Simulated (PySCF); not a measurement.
Excitations are Tamm–Dancoff values on a coarser integration grid. The basis has no diffuse functions, so Rydberg states are missing or too high.

Cartesian coordinates (Å):
```xyz
9

B      1.5228     0.3144     0.3127
C      0.0504    -0.0780     0.1188
C     -1.3093    -0.1621    -0.4414
O      0.4383    -0.6721     1.1361
H      1.7650     1.3159     0.9046
H      2.3526    -0.3082    -0.2669
H     -1.7288     0.8446    -0.4850
H     -1.9436    -0.8190     0.1515
H     -1.2393    -0.5169    -1.4711
```
Charge 0, multiplicity 1.

Task: Give the HOMO–LUMO gap, brightest of the four lowest singlets (TDA) and vertical ionisation energy (Delta-SCF) at the level M06-2X/def2-TZVP (PySCF).

Result: 
```yaml
HOMO–LUMO gap: 9.05 eV
brightest of the four lowest singlets (TDA): 7.91 eV
vertical ionisation energy (Delta-SCF): 10.53 eV
```
